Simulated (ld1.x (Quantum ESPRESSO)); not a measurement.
## What one change does to a pseudopotential (neptunium (Np), TM semilocal)

- Element: Np
- Generator: ld1.x (Quantum ESPRESSO) 7.5
- Type: norm-conserving Troullier–Martins (semilocal form)
- Functional: PBE
- Relativity: scalar-relativistic
- Frozen core: [Xe] 4f14 5d10 6s2
- Valence charge: 13
- Reference configuration: 5f4 6p6 6d1.5 7s1.5 7p0
- Partial waves: 7s (bound): rc 3.15 bohr; 6p (bound): rc 2.05 bohr; 6d (bound): rc 3.30 bohr; 5f (bound): rc 1.15 bohr
- Local potential: the f channel
- Core correction: none

Change: wave 5f (bound): rc 1.15 bohr becomes 5f (bound): rc 1.44 bohr.

Cutoffs: the cutoffs (Ry, on a coarse ladder) from which the occupation-weighted sum of valence levels, in a spherical-Bessel basis at the reference potential, stays within 10 and 1 mRy of its value at 400 Ry; they do not see the model core or the augmentation charge, which bear on the density cutoff. Errors are all-electron minus pseudo energies relative to the spin-unpolarised reference configuration.

Problem. How do hardness, ghosts and transferability respond?

Solution. The potential gets softer (140 Ry and 160 Ry → 110 Ry and 140 Ry); of the 7 tests that both files solve, the error grows in 1 and shrinks in 0 by more than 15 % and 0.3 meV (median size 21.0 → 21.3 meV); neither file shows a bound ghost. A larger radius leaves more room for a smooth pseudo-wave, so fewer plane waves are needed. A semilocal file is local in each channel, so a ghost entry of none says nothing of the separable form that plane-wave codes build from it.

```csv
quantity,base,changed
"cutoff, loose",140 Ry,110 Ry
"cutoff, tight",160 Ry,140 Ry
loose cutoff by channel (10 mRy a level),"s 6 Ry, p 21 Ry, d 8 Ry, f 120 Ry","s 6 Ry, p 21 Ry, d 8 Ry, f 100 Ry"
bound ghosts,none,none
"error for 5f4 6p6 6d1 7s2 7p0, meV [ΔE -1.04 eV]",-0.5,-0.5
"error for 5f4 6p6 6d1 7s1 7p0, meV [ΔE 5.78 eV]",+0.2,+0.2
"error for 5f4 6p6 6d1 7s0 7p0, meV [ΔE 18.03 eV]",-5.6,-5.5
"error for 5f4 6p6 6d0 7s0 7p0, meV [ΔE 36.38 eV]",+21,+21
"error for 5f4 6p5 6d1 7s2 7p0, meV [ΔE 27.38 eV]",-62,-62
"error for 5f3 6p6 6d2 7s1 7p0, meV [ΔE 9.49 eV]",+26,+30
"error for 5f3 6p6 6d2 7s2 7p0, meV [ΔE 2.21 eV]",-50,-46
s: phases at 3.62 bohr within 0.05 rad from the reference energy up to (Ry; the scan ends near 5),1.3,1.3
p: phases at 3.62 bohr within 0.05 rad from the reference energy up to (Ry; the scan ends near 5),0.2,0.2
d: phases at 3.62 bohr within 0.05 rad from the reference energy up to (Ry; the scan ends near 5),1.5,1.5
f: phases at 3.62 bohr within 0.05 rad from the reference energy up to (Ry; the scan ends near 5),to the end of the scan,4.3
```

Of two timed runs behind this, the shorter took 2.8 s of wall time and the longer 4.8 s, on one thread (processor not recorded).
